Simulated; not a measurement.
# Ligand exchange: BH2I + H2O2 → BH2(OH) + HOI

Species: BH2I `BI`, singlet; H2O2 (hydrogen peroxide) `OO`, singlet; BH2(OH), singlet; HOI (hypoiodous acid) `OI`, singlet. The partners trade I for OH: B–I and O–OH bonds give way to B–OH and O–I.

Shapes, held fixed at every level: PBE0-D4/def2-TZVP. Flexible molecules stand in one conformer, not always the lowest. Programs: an electronic-structure code. The zero-point and thermal change to 298 K, harmonic and unscaled (PBE0-D4/def2-TZVP), is +2.0 kJ/mol.

```json
{"level": "HF/def2-TZVPP", "kind": "Hartree–Fock", "ΔH(298 K) (kJ/mol)": "-265.6", "less CCSD(T)/def2-TZVPP": "-12.5", "core time (sum over the molecules)": "–"}
{"level": "PBE-D4/def2-TZVPP", "kind": "GGA", "ΔH(298 K) (kJ/mol)": "-247.2", "less CCSD(T)/def2-TZVPP": "+5.9", "core time (sum over the molecules)": "7 s"}
{"level": "B3LYP-D4/def2-TZVPP", "kind": "global hybrid", "ΔH(298 K) (kJ/mol)": "-262.5", "less CCSD(T)/def2-TZVPP": "-9.4", "core time (sum over the molecules)": "8.4 s"}
{"level": "BHLYP-D4/def2-TZVPP", "kind": "global hybrid", "ΔH(298 K) (kJ/mol)": "-266.4", "less CCSD(T)/def2-TZVPP": "-13.3", "core time (sum over the molecules)": "7.1 s"}
{"level": "r2SCAN0-D4/def2-TZVPP", "kind": "global hybrid", "ΔH(298 K) (kJ/mol)": "-254.5", "less CCSD(T)/def2-TZVPP": "-1.4", "core time (sum over the molecules)": "14 s"}
{"level": "wB97M-V/def2-TZVPP", "kind": "range-separated hybrid", "ΔH(298 K) (kJ/mol)": "-260.7", "less CCSD(T)/def2-TZVPP": "-7.6", "core time (sum over the molecules)": "24 s"}
{"level": "B2PLYP/def2-TZVPP", "kind": "double hybrid", "ΔH(298 K) (kJ/mol)": "-264.4", "less CCSD(T)/def2-TZVPP": "-11.3", "core time (sum over the molecules)": "11 s"}
{"level": "CCSD(T)/def2-TZVPP", "kind": "coupled cluster or CI", "ΔH(298 K) (kJ/mol)": "-253.1", "less CCSD(T)/def2-TZVPP": "0.0", "core time (sum over the molecules)": "24 s"}
```

The highest level, CCSD(T)/def2-TZVPP, gives ΔH(298 K) = -253.1 kJ/mol; the levels span -266.4 to -247.2. The column of differences is taken from that level and isn't an error. No measured value is set beside it here. For atoms past krypton def2 sets carry core potentials with scalar relativity. Correlated rows may include outer-core shells of I, which these sets cover unevenly. Core time is wall time times threads, on shared x86 and Arm servers, and rough.

Cost: 32 timed runs behind this (inputs of 3 to 5 atoms) took 0.5 to 13 s of wall time each (median 1 s), on 2 to 4 threads of Arm Neoverse V1 (where recorded). Among them: PBE-D4/def2-TZVPP single point (4 runs), 0.5 to 0.75 s each; BHLYP-D4/def2-TZVPP single point (4 runs), 0.5 to 0.66 s each; B3LYP-D4/def2-TZVPP single point (4 runs), 0.6 to 0.85 s each; wB97M-V/def2-TZVPP single point (4 runs), 1.6 to 2.7 s each; CCSD(T)/def2-TZVPP single point (4 runs), 1.1 to 2.5 s each; PBE0-D4/def2-TZVP vibrational analysis (4 runs), 4 to 13 s each. This isn't a like-for-like benchmark. Some hosts were shared, and the program was a development build.
